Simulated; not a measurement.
Problem. The mean radii <r> (bohr) of the occupied orbitals of an atom or ion are listed with their occupations. Method: scalar-relativistic Kohn-Sham, SCAN, spin-unpolarised, spherical densities, finite nucleus; meta-GGA in the generalised Kohn-Sham scheme; Fermi nuclear charge, rms radius of each element as measured or else 0.836 A^(1/3) + 0.57 fm; computed with a radial shooting solver on a logarithmic mesh with Libxc functionals.

| orbital | occ. | <r> |
|---|---|---|
| 1s | 2 | 0.01161 |
| 2s | 2 | 0.04867 |
| 2p | 6 | 0.04691 |
| 3s | 2 | 0.1260 |
| 3p | 6 | 0.1328 |
| 3d | 10 | 0.1217 |
| 4s | 2 | 0.2701 |
| 4p | 6 | 0.2956 |
| 4d | 10 | 0.3055 |
| 4f | 14 | 0.2946 |
| 5s | 2 | 0.5465 |
| 5p | 6 | 0.6206 |
| 5d | 10 | 0.7143 |
| 6s | 2 | 1.215 |
| 6p | 6 | 1.559 |
| 5f | 14 | 1.045 |

Name the element and its charge.

Solution. Z = 102, nobelium, charge +2: No2+ in [Rn] 5f14. The 1s radius gives Z: for a bare nucleus <r> = (2 gamma + 1)/(2Z) with gamma = sqrt(1 - (Z/c)^2), 0.01145 bohr for Z = 102, and screening makes it slightly larger (0.01161 here). The occupations add up to 100, and the charge is Z minus that.

Time and hardware: the calculation behind this needed 0.24 s of wall time on one thread of Arm Neoverse N1. The host was shared with other jobs, which can slow a run.
